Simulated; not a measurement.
Initial-state core-level shifts of neutral berkelium when its valence configuration changes from [Rn] 5f9 7s2. All-electron calculation, Dirac Kohn-Sham, PBE, spin-unpolarised, spherical densities, point nucleus; open shells are shared between the two j in proportion to 2j + 1. Program: a radial shooting solver on a logarithmic mesh with Libxc functionals. Shifts are changes of the shell-averaged eigenvalues in eV (positive: less bound).

| valence | 3s | 3p | 4s | 6s |
|---|---|---|---|---|
| 5f8 6d1 7s2 | -5.293 | -5.291 | -5.264 | -3.566 |
| 5f9 6d0.5 7s1.5 | +0.116 | +0.116 | +0.116 | +0.166 |
| 5f8 7s2 7p1 | -7.825 | -7.823 | -7.797 | -6.210 |
| 5f9 7s1 7p1 | -1.622 | -1.622 | -1.625 | -1.699 |
| 5f8.5 7s2 7p0.5 | -3.783 | -3.782 | -3.773 | -3.070 |
| 5f9 7s1.5 7p0.5 | -0.841 | -0.841 | -0.843 | -0.880 |
| 5f9.5 7s1.5 | +2.487 | +2.486 | +2.482 | +1.932 |
| 5f8.5 6d1 7s1.5 | -2.360 | -2.359 | -2.349 | -1.524 |

Time and hardware: 9 timed runs behind this needed 0.33 to 0.62 s of wall time each (median 0.34 s), on one thread (processor not recorded).
